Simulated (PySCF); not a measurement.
Ground-state electric properties of a mixed set of molecules.

All values: CAM-B3LYP/def2-SVPD (PySCF) at GFN2-xTB geometries, gas phase, one conformer each. Core orbitals are frozen in the response; Δα² is half the sum of the squared differences of the principal polarisabilities.

Problem. Rank by polarisability anisotropy Δα, lowest first.
A. `[CH3:1][O:2][CH2:3][CH2:4][CH2:5][CH:6]=[O:7]` with C1–O2–C3–C4 178°, O2–C3–C4–C5 -61°, C3–C4–C5–C6 -73°, C4–C5–C6–O7 -3°
B. `[CH3:1][CH2:2]/[CH:3]=[C:4](\[CH3:5])[Cl:6]` with C1–C2–C3–C4 108°
C. `[CH2:1]=[CH:2][S:3][SiH2:4][C:5]#[C:6][SiH3:7]` with C1–C2–S3–Si4 5°, C2–S3–Si4–C5 -63°
D. `[CH3:1][O:2][CH2:3][CH2:4][C:5]([CH3:6])([F:7])[F:8]` with C1–O2–C3–C4 -179°, O2–C3–C4–C5 -78°, C3–C4–C5–C6 66°

Solution. A (1.31 Å³), D (1.98 Å³), B (5.14 Å³), C (6.86 Å³).

Problem. Rank by mean static polarisability, highest first.
A. `CC/C=C(\C)Cl`
B. `COCCC(C)(F)F`
C. `C=CS[SiH2]C#C[SiH3]`

Solution. C (18.01 Å³), A (11.40 Å³), B (10.11 Å³).

All values together:

```json
{"SMILES": "CC/C=C(\\C)Cl", "formula": "C5H9Cl", "μ (D)": "2.17", "HOMO (eV)": "-8.26", "LUMO (eV)": "1.10", "α (Å³)": "11.40", "Δα (Å³)": "5.14", "electrons": "56", "α per electron (Å³)": "0.204"}
{"SMILES": "COCCC(C)(F)F", "formula": "C5H10F2O", "μ (D)": "2.92", "HOMO (eV)": "-9.25", "LUMO (eV)": "1.20", "α (Å³)": "10.11", "Δα (Å³)": "1.98", "electrons": "66", "α per electron (Å³)": "0.153"}
{"SMILES": "COCCCC=O", "formula": "C5H10O2", "μ (D)": "1.70", "HOMO (eV)": "-8.83", "LUMO (eV)": "0.54", "α (Å³)": "10.15", "Δα (Å³)": "1.31", "electrons": "56", "α per electron (Å³)": "0.181"}
{"SMILES": "C=CS[SiH2]C#C[SiH3]", "formula": "C4H8SSi2", "μ (D)": "1.50", "HOMO (eV)": "-7.83", "LUMO (eV)": "0.12", "α (Å³)": "18.01", "Δα (Å³)": "6.86", "electrons": "76", "α per electron (Å³)": "0.237"}
```

Conformers: `[CH3:1][CH2:2]/[CH:3]=[C:4](\[CH3:5])[Cl:6]` with C1–C2–C3–C4 108°; `[CH3:1][O:2][CH2:3][CH2:4][C:5]([CH3:6])([F:7])[F:8]` with C1–O2–C3–C4 -179°, O2–C3–C4–C5 -78°, C3–C4–C5–C6 66°; `[CH3:1][O:2][CH2:3][CH2:4][CH2:5][CH:6]=[O:7]` with C1–O2–C3–C4 178°, O2–C3–C4–C5 -61°, C3–C4–C5–C6 -73°, C4–C5–C6–O7 -3°; `[CH2:1]=[CH:2][S:3][SiH2:4][C:5]#[C:6][SiH3:7]` with C1–C2–S3–Si4 5°, C2–S3–Si4–C5 -63°.

Timing: 4 timed runs behind this (TDDFT CAM-B3LYP/def2-SVPD; inputs of 15 to 18 atoms) needed 40 s to 2.1 min of wall time each, on one thread of Arm Neoverse V1 or Intel Xeon at 2.5 GHz (where recorded). Some hosts were shared with other jobs, which can slow a run.
